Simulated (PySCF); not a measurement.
trans-Ag(H2O)2(CN)2, C₂H₄AgN₂O₂ (doublet state).
Cartesian coordinates in Å at the PBE0-D3(BJ)/def2-SVP level; atoms count from 1:
```
atom  x, y, z in Å
Ag1    0.0012   -0.0014    0.1244
O2     2.2578    0.2898    0.2777
H3     2.5156    1.1122   -0.1612
H4     2.7269   -0.4296   -0.1667
C5    -0.2452    2.0317   -0.0005
N6    -0.3745    3.1810   -0.1304
O7    -2.2551   -0.2803    0.3241
H8    -2.5191   -1.1104   -0.0964
H9    -2.7165    0.4329   -0.1384
C10    0.2410   -2.0371    0.0382
N11    0.3678   -3.1889   -0.0707
```

Method: PBE0-D3(BJ)/def2-SVP geometry optimisation, gas phase, def2 core potentials past Kr in PySCF.

Q: Which atoms are bound to Ag1, and at what distances?

A: 4 atoms: C10 2.052 Å, C5 2.052 Å, O2 2.281 Å, O7 2.282 Å. The nearest atom not counted as bound is H8, at 2.76 Å (others tie with it).

Q: List the angles at Ag1.

A: 
| angle | degrees | distance of the outer atoms (Å) |
| --- | --- | --- |
| C5–Ag1–C10 | 174.1 | 4.10 |
| O2–Ag1–O7 | 171.1 | 4.55 |
| O2–Ag1–C10 | 90.8 | 3.09 |
| C5–Ag1–O7 | 90.4 | 3.08 |
| O7–Ag1–C10 | 89.9 | 3.07 |
| O2–Ag1–C5 | 89.8 | 3.06 |

Q: What is the shape at Ag1?

A: Square planar: angles from 89.8° to 174.1°; τ4 = (360° − α − β)/141° = 0.10 with α and β the two widest (0 for a square, 1 for a tetrahedron).

Q: What are the other bond lengths?

A: O2–H3 and 3 like bonds 0.967 Å; C5–N6, C10–N11 1.164 Å.

Q: Give some angles away from the centre.

A: Ag1–C5–N6 177.0°.

Q: What are the rotational constants (commonest isotopes, rigid rotor)?

A: A = 2572, B = 1282, C = 864.2 MHz: an asymmetric top.

Charge 0, doublet. ⟨S²⟩ = 0.753 (exact for a doublet: 0.75). No frequency check.

The run took 4.9 min wall on an Arm Neoverse V1 with one thread, no GPU, shared host. That covers the optimisation of the geometry.

For an open-shell metal species like this, the optimisation's SCF solution wasn't tested for stability and no frequencies at its level were run, so a lower state or another shape may exist.
